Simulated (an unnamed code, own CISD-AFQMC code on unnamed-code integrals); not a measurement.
C3H4O, SMILES `C#COC` (charge 0, multiplicity 1).

Cartesian coordinates (Å):
```xyz
8

C      2.0789     0.2069    -0.1791
C      1.0172    -0.2807     0.0934
O     -0.1149    -0.8322     0.3997
C     -1.2861    -0.0607     0.0528
H      3.0248     0.6247    -0.4136
H     -1.2677     0.8949     0.5775
H     -1.3152     0.1023    -1.0249
H     -2.1371    -0.6552     0.3722
```
Charge 0, multiplicity 1.

Frozen-core correlation energies in cc-pVDZ at a geometry from B3LYP-D3(BJ)/def2-TZVP, on an HF energy of -190.70590 Ha (<S^2> = 0.00). Wave-function levels are from the unnamed code, the walk from an own CISD-AFQMC code on the unnamed code integrals (time step 0.005/Ha, trial state from CCSD amplitudes, largest double 0.05).

```csv
level,correlation energy (mHa)
MP2,-574.0
CCSD,-604.4
CCSD(T),-625.2
```

What correlation energy does phaseless AFQMC give, and where does it lie among these levels?

-627.3 ± 0.4 mHa (one standard error). AFQMC minus each level: MP2 -53.3 mHa, CCSD -22.9 mHa, CCSD(T) -2.1 mHa.
